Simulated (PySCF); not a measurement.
Geometries of 4 isomers of C4H9FGe, from PBE0-D3(BJ)/def2-SVP geometry optimisation, gas phase in PySCF. One conformer each, no zero-point energy, no frequencies.

**Question.** Which isomer lies lowest at this level?
A.
```xyz
15
angstrom
C      2.473    0.378    0.793
C      1.155    0.210    0.925
C      0.193   -0.014   -0.194
Ge    -0.966    1.586   -0.419
C     -0.657   -1.248    0.046
F     -1.693   -1.311   -0.857
H      2.959    0.344   -0.187
H      3.112    0.564    1.660
H      0.717    0.254    1.932
H      0.744   -0.127   -1.143
H     -1.732    1.545   -1.751
H     -0.064    2.833   -0.380
H     -1.965    1.640    0.755
H     -1.087   -1.227    1.064
H     -0.056   -2.168   -0.055
```
B.
```xyz
15
angstrom
C      2.027    0.358    0.161
C      0.603    0.127   -0.291
Ge    -0.958    1.292    0.129
C     -1.628   -0.573    0.203
C     -0.172   -1.021    0.382
F      0.117   -1.005    1.738
H      2.673   -0.505   -0.080
H      2.461    1.243   -0.328
H      2.074    0.511    1.248
H      0.556   -0.036   -1.382
H     -0.904    2.028    1.478
H     -1.501    2.233   -0.965
H     -2.028   -0.879   -0.775
H     -2.301   -0.916    0.999
H      0.073   -2.037    0.018
```
C.
```xyz
15
angstrom
F     -0.035   -0.796   -1.687
C      0.158   -0.999   -0.326
C      0.964    0.178    0.209
C      0.140    1.465    0.088
Ge    -1.712    0.863    0.415
C     -1.212   -1.045    0.335
H      0.709   -1.950   -0.219
H      1.208   -0.031    1.265
H      1.922    0.244   -0.333
H      0.470    2.244    0.790
H      0.209    1.878   -0.929
H     -2.256    1.268    1.801
H     -2.713    1.302   -0.668
H     -1.899   -1.683   -0.238
H     -1.133   -1.453    1.355
```
D.
```xyz
15
angstrom
C      2.116    0.060    0.041
Ge     0.462   -0.099   -0.971
C     -0.948   -1.234   -0.153
C     -1.501    0.038    0.505
F     -0.862    0.200    1.727
C     -0.999    1.138   -0.440
H      2.734   -0.842   -0.079
H      2.699    0.929   -0.296
H      1.864    0.185    1.103
H      0.734   -0.274   -2.482
H     -0.719   -2.038    0.560
H     -1.632   -1.616   -0.926
H     -2.587    0.040    0.715
H     -1.694    1.297   -1.278
H     -0.807    2.097    0.061
```

**Answer.** C. That is `F[C@H]1C[CH2][GeH2][CH2]1`, 13.4 kcal/mol below the next.

```csv
SMILES,atoms numbered as above,E (Eh),relative (kcal/mol),relative (kJ/mol),dipole (D)
F[C@H]1C[CH2][GeH2][CH2]1,[F:1][C@H:2]1[CH2:3][CH2:4][GeH2:5][CH2:6]1,-2333.70210,0.0,0.0,1.65
[CH3][Ge@H]1[CH2][C@@H](F)[CH2]1,[CH3:1][Ge@H:2]1[CH2:3][C@@H:4]([F:5])[CH2:6]1,-2333.68083,13.4,55.9,1.24
C[C@@H]1[GeH2][CH2][C@@H]1F,[CH3:1][C@@H:2]1[GeH2:3][CH2:4][C@@H:5]1[F:6],-2333.67196,18.9,79.1,1.65
C=C[C@H]([GeH3])CF,[CH2:1]=[CH:2][C@H:3]([GeH3:4])[CH2:5][F:6],-2333.65409,30.1,126.1,1.57
```

As drawn, the highest has a C=C bond outside aromatic rings, which the lowest lacks.

Run times: 4 timed runs behind this (PBE0-D3(BJ)/def2-SVP geometry optimisation; inputs of 15 atoms) took 81 s to 2.1 min of wall time each, on one thread of Intel Xeon Platinum 8488C (where recorded). Some hosts were shared with other jobs, which can slow a run.
